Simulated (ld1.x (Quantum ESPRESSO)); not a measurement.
# Scattering properties, ultrasoft potential for hafnium (Hf)

- Element: Hf
- Generator: ld1.x (Quantum ESPRESSO) 7.5
- Type: ultrasoft
- Functional: PBE
- Relativity: scalar-relativistic
- Frozen core: [Xe] 4f14
- Valence charge: 4
- Reference configuration: 5d2 6s2 6p0
- Partial waves: 6s (bound): rcut 3.25, rcutus 3.50 bohr; 6s channel at 0.3 Ry: rcut 3.25, rcutus 3.50 bohr; 6p (bound, empty): rcut 2.60, rcutus 3.50 bohr; 6p channel at 0.95 Ry: rcut 2.60, rcutus 3.50 bohr; 5d (bound): rcut 1.75, rcutus 1.95 bohr; 5d channel at 0.2 Ry: rcut 1.75, rcutus 1.95 bohr
- Local potential: all-electron potential smoothed inside 2.35 bohr (lloc = -1)
- Core correction: none
- Augmentation charge: PSQ, inside the norm-conserving radii

The phase is arctan(r·u′/u) with u = r·R(r), unwrapped; energies in Ry, scanned from -2 to 5 Ry. A pole is an energy at which the radial function vanishes at the test radius. The pseudo phase is shifted by a multiple of π to meet the all-electron one at the reference energy, and phase errors are pseudo minus all-electron; the curves can meet again beyond the range given. Levels narrower than the energy grid can be missing from the lists of poles. Where the grid stepped over a known ghost or core level, its pole and its step of π were put in at the level’s energy.

Q: For each channel, where are the poles, and over which energies does the pseudopotential scatter like the atom?

A:

```csv
channel,radius (bohr),reference energy (Ry),"poles, all-electron","poles, pseudo",unbroken range about the reference energy with phases within 0.05 rad,phase error 1 Ry above the reference energy (rad)
s,3.78,-0.38,"0.27, 4.25","-0.82, 0.27, 4.00",-0.8 to 4.7,+0.000
p,3.78,-0.10,1.11,"1.11, 2.17",below 1.9,-0.000
d,3.78,-0.20,"-0.01, 2.71","-0.01, 2.71",the whole range,-0.000
```

Note: ghost state, extra bound levels that the all-electron valence spectrum of the same l lacks: s at -11.2 eV. A true bound ghost makes a file unfit for plane-wave use.

Phases in the s channel:

| E (Ry) | all-electron | pseudo |
| --- | --- | --- |
| -2.00 | 1.346 | 4.487 |
| -1.76 | 1.323 | 4.463 |
| -1.52 | 1.290 | 4.430 |
| -1.28 | 1.240 | 4.380 |
| -1.04 | 1.152 | 4.290 |
| -0.80 | 0.953 | 0.975 |
| -0.56 | 0.249 | 0.251 |
| -0.32 | -1.006 | -1.006 |
| -0.08 | -1.389 | -1.389 |
| 0.16 | -1.529 | -1.529 |
| 0.40 | -1.609 | -1.609 |
| 0.64 | -1.669 | -1.669 |
| 0.88 | -1.725 | -1.725 |
| 1.12 | -1.792 | -1.791 |
| 1.36 | -1.886 | -1.884 |
| 1.60 | -2.056 | -2.052 |
| 1.84 | -2.473 | -2.462 |
| 2.08 | -3.469 | -3.461 |
| 2.32 | -4.145 | -4.149 |
| 2.56 | -4.388 | -4.395 |
| 2.80 | -4.502 | -4.510 |
| 3.04 | -4.569 | -4.578 |
| 3.28 | -4.613 | -4.624 |
| 3.52 | -4.645 | -4.658 |
| 3.76 | -4.671 | -4.687 |
| 4.00 | -4.692 | -4.713 |
| 4.24 | -4.711 | -4.737 |
| 4.48 | -4.729 | -4.764 |
| 4.72 | -4.746 | -4.796 |
| 4.96 | -4.764 | -4.841 |

Timing: the run behind this took 2.2 s of wall time on one thread (processor not recorded).
